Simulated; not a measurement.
Reactions of `C[Si](F)(F)N=C=O`.

Isolated molecules relaxed with PBE0-D4/def2-TZVP; ΔE leaves out vibrations. CBS: MP2 limit from def2 TZ/QZ plus the TZ coupled-cluster correction, frozen cores. This one scheme is used for every species. DFT in def2-TZVPP. B3LYP here is the variant with VWN-RPA as its local correlation; programs differ in this. No spin–orbit coupling; open shells (•) take unrestricted orbitals. def2 core potentials past Kr. For Sn outer-core shells are correlated without core-valence functions, which leaves a few kJ/mol of doubt a bond. One conformer a species, not always the lowest.

```tsv
reaction	B3LYP-D4 (kJ/mol)	MP2/CBS(def2) (kJ/mol)	CCSD(T)/CBS(def2) (kJ/mol)
`C[Si](F)(F)N=C=O` + `[SnH4]` → `C[Si](F)(F)[SnH3]` + `N=C=O`	97	98	96
`C[Si](F)(F)N=C=O` + H₂ → `C[SiH](F)N=C=O` + H–F	142	141	138
`C[Si](F)(F)N=C=O` + HCl → `C[Si](F)(Cl)N=C=O` + H–F	53	43	50
`C[Si](F)(F)N=C=O` + H–F → `C[Si](F)(F)F` + `N=C=O`	-51	-46	-50
`C[Si](F)(F)N=C=O` + `CC(C)(C)C[SiH3]` → `CC(C)(C)C[Si](C)(F)F` + `O=C=N[SiH3]`	9	11	12
`C[Si](F)(F)N=C=O` → `[N]=C=O`• + `C[Si](F)F`•	529	606	554
`C[Si](F)(F)N=C=O` + `FB(Cl)C[SiH3]` → `C[Si](F)(Cl)N=C=O` + `FB(F)C[SiH3]`	-11	-9	-9
`C[Si](F)(F)N=C=O` + H₂ → `C[SiH](F)F` + `N=C=O`	91	98	91
`C[Si](F)(F)N=C=O` + H–F → `O=C=N[Si](F)(F)F` + CH₄	-140	-135	-136
`C[Si](F)(F)N=C=O` + `[OH][AlH2]` → `C[Si](F)(F)[O][AlH2]` + `N=C=O`	-39	-35	-39
```

Largest T1 diagnostic: 0.026, for `[N]=C=O`•, so its coupled-cluster energy is less sure.

Wall-clock times of runs on species here (2 to 23 atoms): PBE0-D4/def2-TZVPP single point (22 runs), 0.05 to 13 s each on 2 to 6 threads, plus one NVIDIA H100 GPU for 3 of the runs; PBE0-D4/def2-TZVP vibrational analysis (16 runs), 0.15 s to 3.6 min each on 2 to 4 threads, plus one NVIDIA H100 GPU for one of the runs. They ran on various AMD EPYC and Arm Neoverse processors (where recorded). Some hosts and some GPUs were shared with other jobs. The program was a development build.
